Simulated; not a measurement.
Reactions of `CNNC`.

Gas-phase electronic energies from the program, PBE0-D4/def2-TZVP geometries. CCSD(T)/CBS adds triple-zeta CCSD(T) − MP2 to the extrapolated MP2 energy (def2 sets, frozen cores). This one scheme is used for every species, atoms too. DFT in def2-TZVPP. No spin–orbit coupling; open shells (•) take unrestricted orbitals. Spin–orbit coupling would lower the free atoms: a little for C. For Ge, V outer-core shells are correlated without core-valence functions, so the limit isn't a true one: a few kJ/mol of doubt a bond, and 10 to 20 or more in all where bonds break to atoms. Scalar relativity is left out up to krypton. Each species was taken in one conformer, which may not be the lowest.

| reaction | MP2/CBS(def2) (kcal/mol) | PBE0-D4 (kcal/mol) | CCSD(T)/CBS(def2) (kcal/mol) |
| --- | --- | --- | --- |
| `CNNC` → 2 `C[NH]`• | 76.9 | 64.3 | 67.6 |
| `CNNC` + `N=C(O)Cl` → `COC(=N)Cl` + `CNN` | 8.7 | 9.0 | 8.2 |
| `CNNC` + `[NH]=[V]([NH2])([NH2])[NH2]` → `C[N]=[V]([NH2])([NH2])[NH2]` + `CNN` | -11.8 | -5.8 | -5.8 |
| `CNNC` + `C[NH][GeH]([OH])[Cl]` → `C[NH][GeH]([Cl])[O]C` + `CNN` | 8.0 | 7.3 | 7.3 |
| `CNNC` + `[O]1[SiH2][GeH2]1` → `[CH3][GeH]1[O][SiH2]1` + `CNN` | -17.0 | -14.8 | -15.9 |
| `CNNC` → `[CH2]` (triplet) + `CNN` | 100.4 | 97.6 | 97.7 |
| `CNNC` → 2 C• + 8 H• + 2 N• | 1022.2 | 1021.4 | 1015.6 |
| `CNNC` → `NCCN` | -30.3 | -27.0 | -29.1 |
| `CNNC` → `CC(N)N` | -37.0 | -33.0 | -35.4 |

Largest T1 diagnostic: 0.032, for `[NH]=[V]([NH2])([NH2])[NH2]`, so its coupled-cluster energy is less sure.

Wall-clock times of runs on species here (3 to 15 atoms): PBE0-D4/def2-TZVPP single point (14 runs), 0.5 to 9 s each on 2 to 4 threads, plus one NVIDIA H100 GPU for 2 of the runs; PBE0-D4/def2-TZVP vibrational analysis (12 runs), 1.9 s to 3.5 min each on 2 to 4 threads, plus one NVIDIA H100 GPU for 2 of the runs. They ran on various AMD EPYC, Arm Neoverse and Intel Xeon processors (where recorded). Some hosts and some GPUs were shared with other jobs. The program was a development build.
